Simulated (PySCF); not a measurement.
## ¹⁹F chemical shifts

No solvent, non-relativistic Hamiltonian, equivalent nuclei averaged, a single conformation. Shielding tensors at PBE0/pcSseg-1 (GIAO); structure optimised with GFN2-xTB; PySCF 2.14.

Shieldings were converted by a linear fit to measured shifts: ¹⁹F (scatter 6.0 ppm rms, 7.0 ppm with the 5 outliers that the fit left out vs CFCl3, solution or neat liquid, with a term for F on sp3 carbon). A few per cent of atoms miss by over 2 rms, more outside the fitted compound classes.

Q: Give the ¹⁹F shifts of `CO[SiH2]CCCF`, `CO/C(C)=C\C(=O)F`.

A: 
```tsv
compound	environment	δ (ppm)
CO[SiH2]CCCF	fluorine on an sp3 carbon	-209.0
CO/C(C)=C\C(=O)F	fluorine bonded to C	32.6
```

Q: Match the shifts -66.9, -76.3, -95.8, -107.6, -115.9, -209.0 ppm to `CO[C@]1(F)C=COC1`, `C[C@H](CC(F)(F)F)S(=O)(=O)Cl`, `Cc1ncc(F)c(C#N)p1`, `CO[SiH2]CCCF`, `C=C/C=C\S(=O)(=O)C(F)(F)F`, `C=C(F)C(=O)OCC`.

A: -66.9: C[C@H](CC(F)(F)F)S(=O)(=O)Cl (fluorine of a CF3 group); -76.3: C=C/C=C\S(=O)(=O)C(F)(F)F (fluorine of an SCF3 group); -95.8: CO[C@]1(F)C=COC1 (fluorine on an sp3 carbon); -107.6: Cc1ncc(F)c(C#N)p1 (aryl fluorine); -115.9: C=C(F)C(=O)OCC (vinylic fluorine); -209.0: CO[SiH2]CCCF (fluorine on an sp3 carbon).

Cost: 8 timed runs behind this (PBE0/pcSseg-1 NMR shielding; inputs of 14 to 18 atoms) needed 16 s to 3.7 min of wall time each (median 35 s), on one thread of Arm Neoverse V1 or Intel Xeon Platinum 8581C (where recorded). Some hosts were shared with other jobs, which can slow a run.
